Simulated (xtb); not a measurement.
xtb input (GFN2-xTB):

```bash
xtb mol.xyz --gfn 2 --ohess tight --chrg 0 --uhf 1
```
mol.xyz:
```
9

C     -1.63274139     0.84546979     0.41673780
O     -0.81447536    -0.33311605     0.26537892
B      0.42316066    -0.32217697    -0.07964537
O      1.14735269    -1.48240709    -0.30896814
O      1.09533214     0.88723180    -0.40493545
H     -1.19601338     1.52259155     1.23586470
H     -1.69180410     1.37829388    -0.48469593
H     -2.57643334     0.54253694     0.76190041
H      1.96316347     0.75014453    -0.68880599
```

Output:

```
           -------------------------------------------------
          |                Calculation Setup                |
           -------------------------------------------------

           -------------------------------------------------
          |                 G F N 2 - x T B                 |
           -------------------------------------------------

        Reference                      10.1021/acs.jctc.8b01176
      * Hamiltonian:
        H0-scaling (s, p, d)           1.850000    2.230000    2.230000
        zeta-weighting                 0.500000
      * Dispersion:
        s8                             2.700000
        a1                             0.520000
        a2                             5.000000
        s9                             5.000000
      * Repulsion:
        kExp                           1.500000    1.000000
        rExp                           1.000000
      * Coulomb:
        alpha                          2.000000
        third order                    shell-resolved
        anisotropic                    true
        a3                             3.000000
        a5                             4.000000
        cn-shift                       1.200000
        cn-exp                         4.000000
        max-rad                        5.000000

          ...................................................
          :                      SETUP                      :
          :.................................................:
          :  # basis functions                  24          :
          :  # atomic orbitals                  24          :
          :  # shells                           14          :
          :  # electrons                        29          :
          :  max. iterations                   250          :
          :  Hamiltonian                  GFN2-xTB          :
          :  restarted?                      false          :
          :  GBSA solvation                  false          :
          :  PC potential                    false          :
          :  electronic temp.          300.0000000     K    :
          :  accuracy                    1.0000000          :
          :  -> integral cutoff          0.2500000E+02      :
          :  -> integral neglect         0.1000000E-07      :
          :  -> SCF convergence          0.1000000E-05 Eh   :
          :  -> wf. convergence          0.1000000E-03 e    :
          :  Broyden damping             0.4000000          :
          :  net charge                          0          :
          :  unpaired electrons                  1          :
          ...................................................

 iter      E             dE          RMSdq      gap      omega  full diag
   1    -17.5915475 -0.175915E+02  0.742E+00    9.87       0.0  T
   2    -17.7005187 -0.108971E+00  0.484E+00    7.04       1.0  T
   3    -17.6666612  0.338575E-01  0.292E+00    8.68       1.0  T
   4    -17.7182304 -0.515692E-01  0.147E+00    7.77       1.0  T
   5    -17.7297777 -0.115473E-01  0.732E-01    8.11       1.0  T
   6    -17.7330726 -0.329495E-02  0.354E-01    8.31       1.0  T
[...]
     1   6 C        6   1 H                                       1.0948071
     1   6 C        7   1 H                                       1.0949152
     1   6 C        8   1 H                                       1.0947048
     5   8 O        9   1 H                                       0.9585193 (min)

 * 4 distinct bonds (by element types)

   Z      Z             #   av. dist./Å        max./Å        min./Å
   1 H    6 C           3     1.0948090     1.0949152     1.0947048
   1 H    8 O           1     0.9585193     0.9585193     0.9585193
   5 B    8 O           3     1.3565991     1.3947206     1.2898305
   6 C    8 O           1     1.3916859     1.3916859     1.3916859

           -------------------------------------------------
          |               Frequency Printout                |
           -------------------------------------------------
 projected vibrational frequencies (cm⁻¹)
eigval :       -0.00    -0.00    -0.00     0.00     0.00     0.00
eigval :      -81.64   159.17   206.72   275.81   454.31   477.03
eigval :      554.35   753.30   959.20  1010.25  1072.16  1083.93
eigval :     1099.18  1345.98  1357.57  1375.89  1426.84  2923.02
eigval :     2925.41  2937.60  3619.14
 reduced masses (amu)
   1: 14.10   2: 13.25   3: 14.43   4: 14.69   5: 12.27   6: 11.93   7:  1.94   8: 12.42
   9: 11.33  10: 13.88  11: 13.16  12:  4.44  13:  9.71  14: 13.65  15: 10.28  16:  5.65
  17: 10.25  18:  4.25  19:  8.26  20: 10.72  21:  1.30  22:  3.89  23:  1.82  24:  1.93
  25:  1.93  26:  1.19  27:  1.88
 IR intensities (km·mol⁻¹)
   1:  0.41   2:  1.33   3:  4.67   4:  1.01   5:  1.44   6:  1.65   7:  2.36   8:  4.95
   9:  6.09  10: 12.04  11: 12.98  12: 36.34  13:236.82  14: 11.43  15:244.98  16:  4.66
  17: 30.89  18: 15.68  19: 11.50  20: 14.74  21: 53.51  22: 12.38  23: 14.17  24:  8.81
  25:  6.42  26: 16.72  27: 80.05
 Raman intensities (Ä⁴*amu⁻¹)
   1:  0.00   2:  0.00   3:  0.00   4:  0.00   5:  0.00   6:  0.00   7:  0.00   8:  0.00
   9:  0.00  10:  0.00  11:  0.00  12:  0.00  13:  0.00  14:  0.00  15:  0.00  16:  0.00
  17:  0.00  18:  0.00  19:  0.00  20:  0.00  21:  0.00  22:  0.00  23:  0.00  24:  0.00
  25:  0.00  26:  0.00  27:  0.00
 output can be read by thermo (or use thermo option).
 writing <g98.out> molden fake output.
 recommended (thermochemical) frequency scaling factor: 1.0
           -------------------------------------------------
          |             Thermodynamic Functions             |
           -------------------------------------------------

cs  symmetry found (for desy threshold:  0.10E+00) used in thermo

          ...................................................
          :                      SETUP                      :
          :.................................................:
          :  # frequencies                          20      :
          :  # imaginary freq.                       1      :
          :  linear?                             false      :
          :  only rotor calc.                    false      :
          :  symmetry                               cs      :
          :  rotational number                       1      :
          :  scaling factor                  1.0000000      :
          :  rotor cutoff                   50.0000000 cm⁻¹ :
          :  imag. cutoff                  -20.0000000 cm⁻¹ :
          :.................................................:

    mode    ω/cm⁻¹     T·S(HO)/kcal·mol⁻¹    T·S(FR)/kcal·mol⁻¹   T·S(vib)
   ------------------------------------------------------------------------
       1    159.17    -0.76316 ( 99.04%)    -0.71324 (  0.96%)    -0.76268
       2    206.72    -0.61790 ( 99.66%)    -0.63587 (  0.34%)    -0.61797
       3    275.81    -0.46498 ( 99.89%)    -0.55050 (  0.11%)    -0.46507
   ------------------------------------------------------------------------

   temp. (K)  partition function   enthalpy   heat capacity  entropy
                                   cal/mol     cal/K/mol   cal/K/mol   J/K/mol
 298.15  VIB   5.76                 1632.670     12.073      8.955
Note: The following floating-point exceptions are signalling: IEEE_UNDERFLOW_FLAG IEEE_DENORMAL
normal termination of xtb
         ROT  0.754E+05              888.752      2.981     25.299
         INT  0.434E+06             2521.422     15.054     34.254
         TR   0.627E+27             1481.254      4.968     38.837
         TOT                        4002.6761    20.0220    73.0910   305.8129

       T/K    H(0)-H(T)+PV         H(T)/Eh          T*S/Eh         G(T)/Eh
   ------------------------------------------------------------------------
    298.15    0.637867E-02    0.656494E-01    0.347279E-01    0.309215E-01
   ------------------------------------------------------------------------

         :::::::::::::::::::::::::::::::::::::::::::::::::::::
         ::                  THERMODYNAMIC                  ::
         :::::::::::::::::::::::::::::::::::::::::::::::::::::
         :: total free energy         -17.589209174133 Eh   ::
         ::.................................................::
         :: total energy              -17.620130699200 Eh   ::
         :: zero point energy           0.059270760938 Eh   ::
         :: G(RRHO) w/o ZPVE           -0.028349235871 Eh   ::
         :: G(RRHO) contrib.            0.030921525067 Eh   ::
         :::::::::::::::::::::::::::::::::::::::::::::::::::::
imag cut-off (cm-1) :    5.00
 found            1  significant imaginary frequency
 writing imag mode distorted coords to xtbhess.xyz
 for further optimization.

optimized geometry written to: xtbopt.xyz

           -------------------------------------------------
          | TOTAL ENERGY              -17.620130699200 Eh   |
          | TOTAL ENTHALPY            -17.554481267825 Eh   |
          | TOTAL FREE ENERGY         -17.589209174133 Eh   |
          | GRADIENT NORM               0.000164129098 Eh/α |
          | HOMO-LUMO GAP               8.494301815674 eV   |
           -------------------------------------------------

------------------------------------------------------------------------
------------------------------------------------------------------------
 total:
 SCF:
 ANC optimizer:
 analytical hessian:
```
